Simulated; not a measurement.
La56+, 1 electrons, occupied as 1s1. All-electron calculation, Dirac Kohn-Sham, PBE, spin-unpolarised, spherical densities, finite nucleus; Fermi nuclear charge, rms radius 4.855 fm. Program: a radial shooting solver on a logarithmic mesh with Libxc functionals.

Unscreened Slater integrals over Kohn-Sham orbitals (cm^-1). Large and small components are both included. Empty in this configuration: 2s1/2.

integral           value
F0(1s1/2,1s1/2)  8366300
F0(1s1/2,2s1/2)  2848600
G0(1s1/2,2s1/2)   326320
F0(2s1/2,2s1/2)  2004500

Cost: the run behind this needed 0.02 s of wall time on one thread (processor not recorded).
